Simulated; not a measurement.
The same path of CH₂BrClOSi (7 atoms, charge 0, multiplicity 1) was run 3 times with different band settings. Lost on the way: Si5–H7. Made: O4–H7.

Level of theory: RKS PBE0-D4/def2-SVP.

Relaxed end points:

```xyz
7
Properties=species:S:1:pos:R:3
Cl -0.387 -1.581 1.664
C -0.113 -0.805 0.104
Br -0.730 -1.922 -1.354
O 1.176 -0.322 -0.073
Si 0.079 1.004 -0.086
H 0.148 1.893 1.095
H -0.111 1.665 -1.396
```

```xyz
7
Properties=species:S:1:pos:R:3
Cl 0.246 -1.463 1.410
C -0.240 -0.436 0.077
Br -1.041 -1.493 -1.348
O 0.888 0.274 -0.451
Si -0.788 1.414 0.161
H -0.049 1.608 1.483
H 1.044 0.028 -1.377
```

Common settings: movable images 9; spring 5.0 eV/Å²; start path through a guess of the saddle point; end points relaxed.

| run | climbing image | optimiser | force threshold | iteration limit |
| --- | --- | --- | --- | --- |
| 1 | yes | quadratic models (default) | 0.05 eV/Å | 42 |
| 2 | from the first iteration | lbfgs | 0.05 eV/Å | 53 |
| 3 | yes | quadratic models (default) | 0.5 eV/Å | 49 |

Task: What does each run give, and how far can it be trusted?

Result: Run 1: converged after 9 iterations, highest image 2.361 eV above the first end. A vibrational analysis at the climbing image gives one clearly imaginary mode, 1463i cm⁻¹: a first-order saddle point.
Run 2: converged after 52 iterations, highest image 2.362 eV above the first end. Another band between the same ends (9 images) ends at a top of the same energy, where a vibrational analysis finds 1 clearly imaginary mode.
Run 3: converged after 8 iterations, highest image 2.361 eV above the first end. The threshold of 0.5 eV/Å is loose, so the images may lie well off the minimum-energy path. Another band between the same ends (9 images) ends at a top of the same energy, where a vibrational analysis finds 1 clearly imaginary mode.
The orbitals stay closed-shell, which can raise the energy where a bond breaks towards radicals; this wasn't checked here.

Wall times: PBE0-D4/def2-SVP relaxation (2 runs, 7 atoms), 34 to 42 s each; PBE0-D4/def2-SVP vibrational analysis, 90 s; PBE0-D4/def2-SVP path search (3 runs, 7 atoms), 4.1 to 22 min each. They ran on 2 threads of Arm Neoverse V1. Launch command: `dft run input.yaml --threads 2 --pin off --max-ram 3072MiB --backend cpu --events-out ev --progress --plain --runs-dir out`. Each time covers all that its run computed. The hosts were shared, so the times are rough. The program was a development build.
